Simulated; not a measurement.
Reactions of C3H9MgN (`C[CH](C)[Mg][NH2]`).

Isolated molecules relaxed with PBE0-D4/def2-TZVP; ΔE leaves out vibrations. CCSD(T)/CBS adds triple-zeta CCSD(T) − MP2 to the extrapolated MP2 energy (def2 sets, frozen cores). This one scheme is used for every species. DFT in def2-TZVPP. B3LYP here is the variant with VWN-RPA as its local correlation; programs differ in this. def2 core potentials past Kr. For In, Mg outer-core shells are correlated without core-valence functions, which leaves a few kJ/mol of doubt a bond. One conformer a species, not always the lowest.

```csv
reaction,ωB97X-V (kcal/mol),ωB97M-V (kcal/mol),B3LYP-D4 (kcal/mol),CCSD/CBS(def2) (kcal/mol)
`C[CH](C)[Mg][NH2]` + `FC1BN1` → `CN1BC1F` + `C[CH2][Mg][NH2]`,-0.8,-0.2,-1.4,-0.2
`C[CH](C)[Mg][NH2]` + H₂S → `CC(C)S` + `[NH2][MgH]`,-2.9,-1.9,-1.5,-0.1
`C[CH](C)[Mg][NH2]` + `C=CCO` → `[NH2][Mg][OH]` + `C=CCC(C)C`,-50.8,-50.4,-49.6,-52.2
`C[CH](C)[Mg][NH2]` + `[OH][In]([SH])[O][SiH3]` → `[NH2][Mg][O][SiH3]` + `C[CH](C)[In]([OH])[SH]`,-31.1,-31.0,-31.6,-32.7
```

Q: Give the CCSD(T)/CBS values in the same order. (Best estimate.)

A: Computed: 0.0, -0.1, -51.7, -32.1 kcal/mol.

Largest T1 diagnostic: 0.016, for `[OH][In]([SH])[O][SiH3]`.

Wall-clock times of runs on species here: PBE0-D4/def2-TZVP vibrational analysis (11 runs), 2.9 s to 9.2 min each. They ran on 2 to 4 threads of various AMD EPYC, Arm Neoverse and Intel Xeon processors (where recorded). Some shared hosts; development build.
